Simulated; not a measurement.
Born–Oppenheimer molecular dynamics of H2Se + H4N (8 atoms, charge 1, multiplicity 1). It starts from a relaxed structure.

Computed with RKS PBE-D4/def2-SVP.

```
ensemble                      : NVE (velocity Verlet)
time step                     : 0.25 fs
steps asked                   : 150
starting velocities drawn for : 500 K
masses                        : H 10 u
seed                          : 445043
```

Frames 2.5 fs apart, positions in Å, forces in eV/Å.

Velocities at 2.5 fs (Å/ps):

```
N -0.68 -4.30 3.96
H 8.22 -8.81 1.70
H -7.52 7.12 10.66
H -1.28 6.74 -5.95
H 2.72 0.12 -0.51
Se -1.49 0.91 -0.96
H 10.20 -0.96 -2.06
H 0.40 -5.39 -1.84
```

```xyz
8
Properties=species:S:1:pos:R:3:forces:R:3 time_fs=2.5 energy_less_start_eV=0.035 T=455
N 0.011 0.224 -1.285 1.07 -0.22 -0.01
H -0.443 1.120 -1.408 -0.60 0.83 -0.12
H 0.144 0.037 -0.201 0.14 -0.16 -0.22
H 0.932 0.290 -1.785 -0.36 -0.20 0.41
H -0.552 -0.508 -1.732 -0.23 -0.29 -0.08
Se 0.612 -0.434 1.895 0.20 -0.42 -0.18
H -0.173 0.670 2.453 -0.29 0.30 0.20
H -0.504 -1.410 2.076 0.07 0.15 0.01
8
Properties=species:S:1:pos:R:3:forces:R:3 time_fs=5.0 energy_less_start_eV=0.111 T=357
N 0.013 0.212 -1.275 1.63 -0.28 -0.03
H -0.424 1.101 -1.404 -1.02 1.40 -0.21
H 0.125 0.054 -0.175 0.28 -0.32 -0.39
H 0.928 0.306 -1.798 -0.49 -0.39 0.70
H -0.546 -0.509 -1.734 -0.36 -0.46 -0.11
Se 0.609 -0.432 1.893 0.39 -0.80 -0.36
H -0.149 0.668 2.448 -0.56 0.58 0.39
H -0.503 -1.423 2.071 0.13 0.27 0.02
8
Properties=species:S:1:pos:R:3:forces:R:3 time_fs=7.5 energy_less_start_eV=0.178 T=271
N 0.020 0.200 -1.266 1.38 0.01 -0.12
H -0.412 1.091 -1.401 -1.12 1.39 -0.21
H 0.109 0.069 -0.152 0.44 -0.47 -0.51
H 0.920 0.320 -1.808 -0.33 -0.54 0.81
H -0.542 -0.513 -1.736 -0.32 -0.46 -0.04
Se 0.605 -0.431 1.890 0.53 -1.07 -0.49
H -0.128 0.671 2.446 -0.74 0.77 0.53
H -0.501 -1.434 2.067 0.15 0.37 0.03
8
Properties=species:S:1:pos:R:3:forces:R:3 time_fs=10.0 energy_less_start_eV=0.222 T=213
N 0.034 0.188 -1.256 0.43 0.55 -0.27
H -0.407 1.088 -1.400 -0.92 0.86 -0.13
H 0.095 0.081 -0.131 0.60 -0.60 -0.59
H 0.911 0.331 -1.812 0.08 -0.62 0.74
H -0.540 -0.519 -1.739 -0.12 -0.28 0.14
Se 0.603 -0.430 1.887 0.59 -1.16 -0.54
H -0.111 0.678 2.447 -0.81 0.81 0.60
H -0.498 -1.443 2.062 0.15 0.44 0.05
8
Properties=species:S:1:pos:R:3:forces:R:3 time_fs=12.5 energy_less_start_eV=0.264 T=160
N 0.049 0.178 -1.248 -0.80 1.05 -0.38
H -0.406 1.091 -1.399 -0.60 0.17 -0.01
H 0.085 0.090 -0.114 0.74 -0.68 -0.65
H 0.902 0.337 -1.812 0.59 -0.62 0.54
H -0.539 -0.527 -1.740 0.15 -0.03 0.36
Se 0.600 -0.431 1.883 0.56 -1.04 -0.51
H -0.099 0.689 2.452 -0.77 0.68 0.56
H -0.494 -1.449 2.058 0.11 0.47 0.08
8
Properties=species:S:1:pos:R:3:forces:R:3 time_fs=15.0 energy_less_start_eV=0.301 T=112
N 0.061 0.172 -1.242 -1.80 1.31 -0.41
H -0.410 1.095 -1.399 -0.32 -0.34 0.08
H 0.079 0.095 -0.101 0.83 -0.71 -0.69
H 0.897 0.341 -1.809 1.01 -0.57 0.33
H -0.536 -0.535 -1.739 0.38 0.20 0.53
Se 0.598 -0.432 1.880 0.48 -0.74 -0.39
H -0.092 0.705 2.460 -0.62 0.40 0.45
H -0.490 -1.453 2.055 0.05 0.46 0.10
8
Properties=species:S:1:pos:R:3:forces:R:3 time_fs=17.5 energy_less_start_eV=0.306 T=105
N 0.066 0.172 -1.237 -2.16 1.33 -0.43
H -0.415 1.096 -1.398 -0.19 -0.55 0.11
H 0.078 0.095 -0.092 0.85 -0.70 -0.73
H 0.898 0.340 -1.804 1.13 -0.52 0.26
H -0.532 -0.542 -1.736 0.48 0.33 0.61
Se 0.596 -0.433 1.875 0.38 -0.34 -0.22
H -0.089 0.723 2.471 -0.43 0.04 0.28
H -0.485 -1.454 2.052 -0.04 0.41 0.13
8
Properties=species:S:1:pos:R:3:forces:R:3 time_fs=20.0 energy_less_start_eV=0.270 T=152
N 0.061 0.178 -1.234 -1.74 1.13 -0.47
H -0.422 1.095 -1.396 -0.23 -0.41 0.07
H 0.082 0.092 -0.088 0.79 -0.64 -0.76
H 0.906 0.337 -1.797 0.85 -0.50 0.38
H -0.525 -0.546 -1.728 0.42 0.33 0.57
Se 0.595 -0.435 1.871 0.30 0.08 -0.04
H -0.088 0.741 2.483 -0.23 -0.32 0.09
H -0.480 -1.452 2.050 -0.15 0.33 0.15
8
Properties=species:S:1:pos:R:3:forces:R:3 time_fs=22.5 energy_less_start_eV=0.217 T=220
N 0.049 0.189 -1.234 -0.70 0.69 -0.44
H -0.430 1.091 -1.394 -0.43 0.02 -0.02
H 0.091 0.084 -0.088 0.66 -0.54 -0.78
H 0.918 0.331 -1.787 0.31 -0.47 0.62
H -0.515 -0.549 -1.717 0.22 0.22 0.43
Se 0.594 -0.437 1.867 0.25 0.47 0.13
H -0.088 0.757 2.496 -0.06 -0.64 -0.10
H -0.477 -1.448 2.049 -0.26 0.25 0.17
8
Properties=species:S:1:pos:R:3:forces:R:3 time_fs=25.0 energy_less_start_eV=0.184 T=263
N 0.034 0.202 -1.235 0.55 0.08 -0.29
H -0.441 1.087 -1.392 -0.69 0.60 -0.15
H 0.104 0.073 -0.093 0.48 -0.39 -0.78
H 0.932 0.321 -1.774 -0.27 -0.38 0.80
H -0.504 -0.551 -1.704 -0.03 0.03 0.23
Se 0.593 -0.438 1.862 0.24 0.77 0.27
H -0.089 0.770 2.508 0.08 -0.88 -0.25
H -0.475 -1.443 2.048 -0.35 0.16 0.19
8
Properties=species:S:1:pos:R:3:forces:R:3 time_fs=27.5 energy_less_start_eV=0.170 T=281
N 0.022 0.216 -1.237 1.51 -0.46 -0.06
H -0.456 1.087 -1.391 -0.85 1.03 -0.25
H 0.120 0.060 -0.103 0.28 -0.20 -0.75
H 0.945 0.310 -1.757 -0.68 -0.23 0.83
H -0.493 -0.552 -1.689 -0.26 -0.15 0.03
Se 0.592 -0.439 1.858 0.25 0.95 0.37
H -0.090 0.777 2.519 0.17 -1.02 -0.37
H -0.475 -1.437 2.049 -0.42 0.08 0.19
8
Properties=species:S:1:pos:R:3:forces:R:3 time_fs=30.0 energy_less_start_eV=0.146 T=312
N 0.015 0.228 -1.240 1.77 -0.65 0.15
H -0.476 1.093 -1.392 -0.72 0.97 -0.24
H 0.138 0.046 -0.117 0.10 -0.02 -0.65
H 0.954 0.297 -1.734 -0.80 -0.04 0.67
H -0.484 -0.555 -1.674 -0.38 -0.25 -0.12
Se 0.591 -0.439 1.854 0.26 1.02 0.45
H -0.089 0.778 2.528 0.21 -1.07 -0.44
H -0.477 -1.431 2.051 -0.44 0.04 0.19
```

Of the whole run (38 fs, mean temperature of the second half 283 K): The conserved energy stayed within 0.0096 meV per atom of its start (net change 0.0041 meV per atom), so the integration is sound. A run of 0.037 ps of so small a system gives no equilibrium averages. Limits of this set-up: the dipole of an ion depends on the origin.

The run took 2.7 min on 1 thread of Arm Neoverse V1, with other jobs on the host, peak memory 0.095 GiB.
